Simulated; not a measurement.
Reactions of `[Br][GeH2][Br]`.

Calculated with an electronic-structure code (gas phase, PBE0-D4/def2-TZVP geometries, no zero-point term in ΔE). CBS: MP2 limit from def2 TZ/QZ plus the TZ coupled-cluster correction, frozen cores. This one scheme is used for every species. Functionals use def2-TZVPP. For Br, Ge outer-core shells are correlated without core-valence functions, which leaves a few kJ/mol of doubt a bond. Scalar relativity is left out up to krypton. One conformer a species, not always the lowest. Close contacts that the SMILES don't draw, and that count in the energies: Br···B 2.28 Å in `BC(F)Br`.

```csv
reaction,r2SCAN-D4 (kJ/mol),HF/CBS(def2) (kJ/mol),PBE-D4 (kJ/mol)
`[Br][GeH2][Br]` + `FC[SiH3]` → `[GeH3][Br]` + `FC[SiH2]Br`,-16,-15,-14
`[Br][GeH2][Br]` + `CBCl` → `[CH3][GeH2][Br]` + `ClBBr`,18,32,16
`[Br][GeH2][Br]` + `F[SiH2]C=S` → `[F][GeH2][Br]` + `S=C[SiH2]Br`,56,65,53
`[Br][GeH2][Br]` + `[CH3][AlH][OH]` → `[OH][GeH2][Br]` + `[CH3][AlH][Br]`,17,11,19
`[Br][GeH2][Br]` + `BC(F)Br` → `[BH2][GeH2][Br]` + `FC(Br)Br`,189,178,184
`[Br][GeH2][Br]` + BH₃ → `[BH2][GeH2][Br]` + HBr,81,99,74
`[Br][GeH2][Br]` + `C[SiH2]Br` → `[CH3][GeH2][Br]` + `Br[SiH2]Br`,1,5,1
`[Br][GeH2][Br]` + `B1CCO1` → `[GeH3][Br]` + `BrB1CCO1`,-9,3,-8
`[Br][GeH2][Br]` + `C[CH2][Al]([Cl])[Cl]` → `[Cl][GeH2][Br]` + `C[CH2][Al]([Cl])[Br]`,9,7,9
```

Q: Give the CCSD(T)/CBS values in the same order. (An estimate is asked.)

A: the program gave: -19, 11, 60, 16, 177, 79, -6, -8, 7 kJ/mol.

Largest T1 diagnostic: 0.015, for `F[SiH2]C=S`.

Wall-clock times of runs on species here (2 to 10 atoms): PBE-D4/def2-TZVPP single point (25 runs), 0.55 to 5.5 s each; r2SCAN-D4/def2-TZVPP single point (25 runs), 0.9 to 11 s each; PBE0-D4/def2-TZVP relaxation (25 runs), 2 to 84 s each; PBE0-D4/def2-TZVP vibrational analysis (24 runs), 3.5 s to 5.9 min each. They ran on 2 to 4 threads of various AMD EPYC, Arm Neoverse and Intel Xeon processors (where recorded). Some hosts were shared with other jobs. The program was a development build.
